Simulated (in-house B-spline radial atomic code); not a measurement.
# Ionising U8+ with different functionals

Computed with an all-electron radial atomic-structure program (B-spline basis): four-component Dirac-Coulomb Hamiltonian, Fermi nucleus of rms radius 5.8571 fm, spin-restricted, spherical fractional occupations for the functionals. The ionisation energy is the difference of two self-consistent energies, [Xe] 4f14 5d10 6s2 6p4 → [Xe] 4f14 5d10 6s2 6p3, without Breit or QED terms; ε is the level of the shell that loses the electron (mean over j). The electron is taken from both j subshells in proportion to 2j + 1, so the result is a j average, not the step between ground levels.

Hybrids are left out here: with spherical fractional occupations of an open shell their exact exchange keeps a self-interaction that integer-occupation calculations don't have.

```tsv
method	rung	ΔSCF (eV)	-ε(6p) (eV)
LDA VWN5	LDA	121.82	114.68
relativistic LDA	LDA	121.67	114.54
LDA PW92	LDA	121.82	114.68
LDA exchange-only	LDA	?	?
PBE	GGA	?	?
PBEsol	GGA	121.50	114.39
BLYP	GGA	121.26	114.13
RPBE	GGA	121.28	114.20
PW91	GGA	121.51	114.40
BP86	GGA	121.57	114.46
AM05	GGA	121.52	114.42
OLYP	GGA	121.53	114.47
```

(1) What does LDA exchange-only give?

(2) What does PBE give?

(3) How do they compare with the NIST value?

Answers

(1) ΔSCF 120.11 eV, and -ε(6p) = 112.98 eV.

(2) ΔSCF 121.38 eV, and -ε(6p) = 114.28 eV.

(3) NIST lists 116 eV ± 2.2 (tabulated theory, ground level to ground level). Errors run from +4.11 to +5.82 eV. The correlated functionals all miss on the same side by more than they spread, so the cause is common to them (Breit-QED terms, spin polarisation, the choice among j levels, multiplet and fine-structure energies, or a listed next ion that isn't the cheapest removal here) and closeness doesn't rank the functionals.

Time and hardware: 12 timed runs behind this took 2.2 to 2.6 s of wall time each (median 2.3 s), on one thread (processor not recorded).
